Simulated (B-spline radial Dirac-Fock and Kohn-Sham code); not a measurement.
**Internal conversion coefficients of Rn at 2150 keV**

Z = 86 (radon), transition energy 2150 keV. The computed values come from a radial B-spline solver: a Dirac-Hartree-Slater potential of the neutral atom with a Latter tail (no hole, which puts coefficients of high multipoles low close above an edge), finite nucleus with surface currents. Subshells that would emit electrons below 1 keV are left out, and so is internal pair formation.

| subshell | electron energy (keV) | E1 | E3 | M2 | M3 | M4 |
| --- | --- | --- | --- | --- | --- | --- |
| K | 2051.60 | 0.000673 | 0.00309 | 0.00654 | 0.0106 | 0.0157 |
| L1 | 2131.95 | 9.46e-05 | 0.000486 | 0.00106 | 0.00178 | 0.00279 |
| L2 | 2132.66 | 5.24e-06 | 0.000102 | 0.000111 | 0.000236 | 0.000453 |
| L3 | 2135.38 | 3.31e-06 | 1.13e-05 | 6.99e-06 | 2.06e-05 | 6.49e-05 |
| M1 | 2145.52 | 2.18e-05 | 0.000114 | 0.000248 | 0.000423 | 0.000666 |
| M2 | 2145.84 | 1.37e-06 | 2.71e-05 | 2.93e-05 | 6.29e-05 | 0.000121 |
| M3 | 2146.46 | 8.96e-07 | 3.13e-06 | 1.92e-06 | 5.79e-06 | 1.86e-05 |
| M4 | 2146.98 | 2.68e-09 | 2.09e-08 | 1.25e-08 | 6.50e-08 | 2.62e-07 |
| M5 | 2147.11 | 8.89e-09 | 1.77e-08 | 1.08e-08 | 1.53e-08 | 3.39e-08 |
| N1 | 2148.90 | 5.75e-06 | 3.03e-05 | 6.60e-05 | 0.000113 | 0.000178 |
| N2 | 2149.07 | 3.61e-07 | 7.17e-06 | 7.75e-06 | 1.66e-05 | 3.21e-05 |
| N3 | 2149.23 | 2.34e-07 | 8.20e-07 | 5.04e-07 | 1.53e-06 | 4.91e-06 |
| N4 | 2149.43 | 7.83e-10 | 6.12e-09 | 3.66e-09 | 1.91e-08 | 7.72e-08 |
| N5 | 2149.46 | 2.57e-09 | 5.12e-09 | 3.13e-09 | 4.42e-09 | 9.87e-09 |
| N6 | 2149.76 | 6.54e-13 | 2.18e-12 | 1.00e-12 | 2.16e-12 | 8.97e-12 |
| N7 | 2149.76 | 3.99e-12 | 6.61e-12 | 4.62e-12 | 5.91e-12 | 8.19e-12 |
| total |  | 0.000809 | 0.00388 | 0.00809 | 0.0133 | 0.0201 |

Question: For a pure M2 transition, what fraction of decays emits a photon?

Answer: 1/(1 + α) = 0.992 with the total α = 0.00809; the total includes the outer subshells that are not listed, and pair formation is not counted.
